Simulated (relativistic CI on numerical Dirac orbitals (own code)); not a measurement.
# Energy levels of Pa80+

Computed by Dirac-Coulomb-Breit CI, KLI orbitals optimised for each configuration, a model potential for QED, unscaled Slater integrals (own radial code, finite nucleus).

Configurations in the expansion (outside the closed core [Ne]): 3s, 3p, 3d, 4s, 4p, 4d, 4f, 5s, 5p, 5d, 5f, 5g, 6s, 6p, 6d. Levels of other configurations are missing.

The lowest level is 3s 2S_1/2, with 100 % of that term; Hund's rules for 3s give 2S with J = 1/2, in agreement.

```csv
No.,Configuration,Term,J,E (eV),%,Next component (%),Lifetime (s)
1,3s,2S,1/2,0.00,100,,
2,3p,2P°,1/2,224.86,100,,1.44e-11
3,3p,2P°,3/2,1245.25,100,,7.48e-14
4,3d,2D,3/2,1486.33,100,,1.01e-13
5,3d,2D,5/2,1705.17,100,,1.64e-12
6,4s,2S,1/2,5438.82,100,,5.10e-15
7,4p,2P°,1/2,5530.83,100,,4.30e-15
8,4p,2P°,3/2,5948.68,100,,9.68e-15
9,4d,2D,3/2,6039.96,100,,3.66e-15
10,4d,2D,5/2,6134.48,100,,3.33e-15
11,4f,2F°,5/2,6180.01,100,,1.57e-15
12,4f,2F°,7/2,6221.85,100,,1.64e-15
13,5s,2S,1/2,7844.17,100,,6.51e-15
14,5p,2P°,1/2,7890.01,100,,5.47e-15
15,5p,2P°,3/2,8099.67,100,,1.11e-14
16,5d,2D,3/2,8144.26,100,,4.82e-15
17,5d,2D,5/2,8192.95,100,,4.56e-15
18,5f,2F°,5/2,8215.65,100,,2.96e-15
19,5f,2F°,7/2,8237.18,100,,3.11e-15
20,5g,2G,7/2,8240.25,100,,5.25e-15
21,5g,2G,9/2,8252.95,100,,5.35e-15
22,6s,2S,1/2,9111.97,100,,9.23e-15
23,6p,2P°,1/2,9137.94,100,,7.76e-15
24,6p,2P°,3/2,9257.50,100,,1.47e-14
25,6d,2D,3/2,9282.64,100,,6.93e-15
26,6d,2D,5/2,9310.84,100,,6.75e-15
```

Energies count from the lowest computed level; ° marks odd parity; lifetimes are radiative, by E1, M1, E2, M2 decay to levels of this space only.

The mean weight of the leading LS term, summed over parents, in these 26 levels is 100 %, and that of the leading jj configuration (from the same eigenvectors) 100 %.

At this charge energies of transitions that change n are usually good to better than 1 %, and those within a shell (Δn = 0) to a few per cent.

Cost: the calculation behind this took 0.82 s (wall time) on one thread (processor not recorded).
